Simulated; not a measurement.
Md+, configuration [Xe] 4f14 5d10 5f13 6s1.75 6p6 7s1 6f0.25 (fractional occupations, a model configuration).

Calculated with a radial shooting solver on a logarithmic mesh with Libxc functionals: scalar-relativistic Kohn-Sham, PBEsol, spin-polarised, spherical densities, finite nucleus; open shells are filled with parallel spins first (spin-orbit coupling, left out, can overturn this in heavy ions); Fermi nuclear charge, rms radius 5.89 fm (estimated from 0.836 A^(1/3) + 0.57 fm).

Energy parts (Ry):
| part | energy |
|---|---|
| total | -71198.7318 |
| kinetic | 87465.6168 |
| electron-nucleus | -183656.6264 |
| Hartree | 26097.3753 |
| exchange-correlation | -1105.0975 |

Orbitals (lengths in bohr, moments of r in powers of bohr):
| orbital | occ. | eigenvalue (Ry) | <r^4> |
|---|---|---|---|
| 1s up | 1 | -10743.59 | 1.172e-07 |
| 1s down | 1 | -10743.58 | 1.172e-07 |
| 2s up | 1 | -2085.201 | 0.00001526 |
| 2s down | 1 | -2085.199 | 0.00001526 |
| 2p up | 3 | -1668.688 | 0.00001547 |
| 2p down | 3 | -1668.686 | 0.00001547 |
| 3s up | 1 | -542.0754 | 0.0005367 |
| 3s down | 1 | -542.0636 | 0.0005367 |
| 3p up | 3 | -428.8557 | 0.0006940 |
| 3p down | 3 | -428.8432 | 0.0006940 |
| 3d up | 5 | -344.3832 | 0.0005441 |
| 3d down | 5 | -344.3729 | 0.0005441 |
| 4s up | 1 | -145.6364 | 0.01036 |
| 4s down | 1 | -145.6274 | 0.01036 |
| 4p up | 3 | -108.7975 | 0.01519 |
| 4p down | 3 | -108.7892 | 0.01519 |
| 4d up | 5 | -76.61644 | 0.01861 |
| 4d down | 5 | -76.60717 | 0.01861 |
| 4f up | 7 | -44.27091 | 0.01867 |
| 4f down | 7 | -44.25822 | 0.01866 |
| 5s up | 1 | -34.06183 | 0.1666 |
| 5s down | 1 | -34.02724 | 0.1664 |
| 5p up | 3 | -22.19911 | 0.2859 |
| 5p down | 3 | -22.15630 | 0.2854 |
| 5d up | 5 | -11.13067 | 0.5494 |
| 5d down | 5 | -11.08021 | 0.5485 |
| 6s up | 1 | -5.26995 | 4.097 |
| 6s down | 0.75 | -5.21528 | 4.106 |
| 6p up | 3 | -2.57049 | 11.95 |
| 6p down | 3 | -2.52176 | 11.82 |
| 5f up | 7 | -1.12691 | 4.698 |
| 5f down | 6 | -1.07141 | 4.636 |
| 7s up | 1 | -0.83401 | 224.4 |
| 7s down | 0 | -0.75609 | 221.0 |
| 6f up | 0.25 | -0.13151 | 27930 |

The highest occupied level is 6f up at -1.789 eV. The configuration is held as typed, so some empty levels lie below it. The spin density at the nucleus is 1323.6 e/bohr^3 (1s 3.8, 2s 0.2, 3s -4.8, 4s 4.4, 5s -15.9, 6s 938.2, 7s 397.8). The electron density at the nucleus is 1.494e+07 e/bohr^3 (large components only).

The run behind this took 0.44 s (wall time) on one thread (processor not recorded).
